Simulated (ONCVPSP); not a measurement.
## Ac: excitation energies, all-electron against ONCV

* Element: Ac (Z = 89)
* Generator: ONCVPSP 4.0.1
* Type: optimised norm-conserving Vanderbilt (ONCV)
* Functional: LDA (Perdew-Wang 92)
* Relativity: scalar-relativistic
* Frozen core: [Xe] 4f14 5d10
* Valence charge: 11
* Reference configuration: 6s2 6p6 6d1 7s2
* Partial waves: 6s+7s: rc 2.95 bohr, ncon 3, nbas 7, qcut 5.2 1/bohr, 3 projectors, debl 1.3 Ha; 6p: rc 2.85 bohr, ncon 4, nbas 7, qcut 4.7 1/bohr, 2 projectors, debl 3.6 Ha; 6d: rc 4.00 bohr, ncon 3, nbas 8, qcut 3.8 1/bohr, 3 projectors, debl 3.8 Ha; f scattering state at 0.02 Ha: rc 4.35 bohr, ncon 4, nbas 8, qcut 2.7 1/bohr, 1 projector
* Local potential: polynomial inside 2.80 bohr (lpopt 4, dvloc0 -1 Ha)
* Core correction: Teter function, fcfact 2, rcfact 1.4

In the f channel the program set the typed energies aside and used -0.004 Ha.

Energies are relative to the spin-unpolarised reference configuration 6s2 6p6 6d1 7s2; without spin polarisation the order of configurations can differ from experiment. Not all tests gave a result: 1 of 4 tests not solved or not reliable.

```json
{"valence configuration": "6s2 6p6 6d1 7s1", "charge": "+1", "ΔE all-electron (eV)": "6.453", "error AE − PS (meV)": "-11"}
{"valence configuration": "6s2 6p6 6d1 7s0", "charge": "+2", "ΔE all-electron (eV)": "17.975", "error AE − PS (meV)": "-66"}
{"valence configuration": "6s2 6p5 6d1 7s2", "charge": "+1", "ΔE all-electron (eV)": "24.488", "error AE − PS (meV)": "-130"}
```

Timing: the ONCVPSP run behind this took 5.3 s on one thread (processor not recorded).
